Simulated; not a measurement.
A set of 12 reactions (ligand exchange), with CCSD(T)/CBS values in kJ/mol:

```tsv
reaction	ΔE
`[F][Ti]12345678([F])([C@H]9[C@@H]1[C@@H]2[C@@H]3[C@H]94)[C@H]1[C@@H]5[C@@H]6[C@@H]7[C@H]18` + CH₃OH → `C[O][Ti]12345678([F])([C@H]9[C@@H]1[C@@H]2[C@@H]3[C@H]94)[C@H]1[C@@H]5[C@@H]6[C@@H]7[C@H]18` + H–F	38.1
`CC(F)S[SiH3]` + `C[S][Sn][OH]` → `C[S][Sn][O][SiH3]` + `CC(F)S`	-58.0
`C[SiH](F)F` + `C=N` → `C=N[SiH](F)F` + CH₄	-47.0
`C[Si@H](N)[Si@@H](N)F` + `[NH2][GeH2][OH]` → `[NH2][GeH2][O][SiH](N)F` + `C[SiH2]N`	-159.3
`NC#C[SiH2][SiH3]` + `CBN` → `CBN[SiH3]` + `NC#C[SiH3]`	-35.6
`[SiH3]C[SiH]1CO1` + `NB(N)O` → `NB(N)O[SiH3]` + `C[SiH]1CO1`	-91.7
`CC1=[C]([AlH2])N1` + `C[Si](O)(F)Cl` → `C[Si](F)(Cl)[O][AlH2]` + `CC1=CN1`	-105.5
`N=[CH][AlH][NH2]` + `BS` → `B[S][AlH][NH2]` + `C=N`	-111.4
`BC[SiH2]Cl` + `N[SiH2]F` → `BN[SiH2]F` + `C[SiH2]Cl`	-116.2
`C[SiH](F)F` + `[CH3][AlH][OH]` → `[CH3][AlH][O][SiH](F)F` + CH₄	-145.2
`CC(F)([SiH3])[SiH3]` + `COB(O)O` → `COB(O)O[SiH3]` + `CC(F)[SiH3]`	-92.9
`CBO[SiH2][SiH3]` + `BNC` → `BN(C)BC` + `O[SiH2][SiH3]`	44.5
```

Isolated molecules relaxed with PBE0-D4/def2-TZVP; ΔE leaves out vibrations. CCSD(T)/CBS is the MP2 limit (def2-TZVPP, def2-QZVPP) plus CCSD(T) − MP2 in def2-TZVPP, frozen cores. This one scheme is used for every species. DFT in def2-TZVPP. B3LYP here is the variant with VWN-RPA as its local correlation; programs differ in this. def2 core potentials past Kr. For Ge, Sn, Ti outer-core shells are correlated without core-valence functions, which leaves a few kJ/mol of doubt a bond. Scalar relativity is left out up to krypton. One conformer a species, not always the lowest.

Problem. Give the mean, mean absolute and largest difference (level minus CCSD(T)/CBS, kJ/mol) for: PBE-D4, r2SCAN-D4, PBE0-D4, B3LYP-D4, ωB97M-V, PBE, HF/def2-TZVPP, MP2/def2-TZVPP, SCS-MP2/def2-TZVPP, CCSD/def2-TZVPP, CCSD(T)/def2-TZVPP, HF/def2-QZVPP, MP2/def2-QZVPP, MP2/CBS(def2). (An estimate is asked.)

Solution. Computed: 
```csv
level,mean,mean absolute,largest
PBE-D4,12.8,12.8,28.1
r2SCAN-D4,4.2,4.6,14.1
PBE0-D4,8.2,8.2,17.2
B3LYP-D4,1.6,4.4,11.4
ωB97M-V,2.3,3.2,15.0
PBE,13.7,13.7,28.2
HF/def2-TZVPP,-9.0,16.9,38.9
MP2/def2-TZVPP,-2.9,3.1,-8.4
SCS-MP2/def2-TZVPP,-3.9,4.8,-10.7
CCSD/def2-TZVPP,-1.3,3.7,9.8
CCSD(T)/def2-TZVPP,-0.2,1.5,-3.5
HF/def2-QZVPP,-10.1,18.0,39.0
MP2/def2-QZVPP,-3.1,3.2,-6.9
MP2/CBS(def2),-2.7,3.1,-8.1
```

The largest T1 diagnostic in the set is 0.019, for `C[O][Ti]12345678([F])([C@H]9[C@@H]1[C@@H]2[C@@H]3[C@H]94)[C@H]1[C@@H]5[C@@H]6[C@@H]7[C@H]18` (customary mark 0.02).

CCSD(T)/CBS is a level of theory with its own doubt, and the functionals carry their triple-zeta basis error, so these figures describe this set and don't rank the functionals.

Wall-clock times of runs on species here (2 to 27 atoms): PBE-D4/def2-TZVPP single point (45 runs), 0.2 to 11 s each on 2 to 11 threads, plus one NVIDIA H100 GPU for 6 of the runs; B3LYP-D4/def2-TZVPP single point (45 runs), 0.25 to 15 s each on 2 to 11 threads, plus one NVIDIA H100 GPU for 6 of the runs; B97M-V/def2-TZVPP single point (35 runs), 0.45 to 20 s each on 2 to 11 threads, plus one NVIDIA H100 GPU for 3 of the runs; CCSD(T)/def2-QZVPP single point (5 runs), 0.75 to 87 s each on 2 threads; PBE0-D4/def2-TZVP relaxation (45 runs), 0.76 s to 4.5 min each on 2 to 11 threads, plus one NVIDIA H100 GPU for 6 of the runs; PBE0-D4/def2-TZVP vibrational analysis (32 runs), 1.2 s to 4.6 min each on 2 to 4 threads. They ran on various AMD EPYC, Arm Neoverse and Intel Xeon processors (where recorded). Some hosts and some GPUs were shared with other jobs. The program was a development build.
